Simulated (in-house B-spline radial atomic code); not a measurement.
# Solving the quasi-particle equation for 7p of neutral oganesson

Configuration [Rn] 5f14 6d10 7s2 7p6, start LDA VWN5; correlation leaves out the 9 deepest shells. Computed with a B-spline radial code for spherical atoms: all electrons, scalar-relativistic (spin-free one-electron X2C), finite nucleus, each spin shell either full or empty, empty states to l = 9 with an (l + 1/2)⁻⁴ tail; G0W0 by contour deformation at full frequency.

Spin-orbit coupling, left out, splits p levels strongly here.

Spin-orbit coupling splits this shell strongly; the level is its average.

At the mean-field level ε = -7.404 eV the matrix elements are Σx = -17.277 eV, v_xc = -14.084 eV and Σc(ε) = -0.921 eV, and the slope of the correlation self-energy is dΣc/dω = -0.1135. The quasi-particle energy solves E = ε + Σx − v_xc + Σc(E).

Q: What does the linearised equation give?

A: Z = 1/(1 − dΣc/dω) = 1/1.1135 = 0.8981. The first-order shift is Σx − v_xc + Σc(ε) = -17.277 − (-14.084) + (-0.921) = -4.114 eV, so E ≈ ε + Z × shift = -7.404 + 0.8981 × (-4.114) = -11.099 eV.

Q: How does that compare with the full solution and with static screening?

A: Solving the equation at full frequency dependence gives E = -11.019 eV, where Σc = -0.422 eV and the weight is 0.851; the linearised value is off by 80 meV. Leaving Z out would give -11.518 eV. Static COHSEX puts -2.795 eV in place of Σc and gives -13.392 eV, 2.37 eV deeper.

Run time: the run behind this needed 8.4 s of wall time on one thread of Arm Neoverse N1. The host was shared with other jobs, which can slow a run.
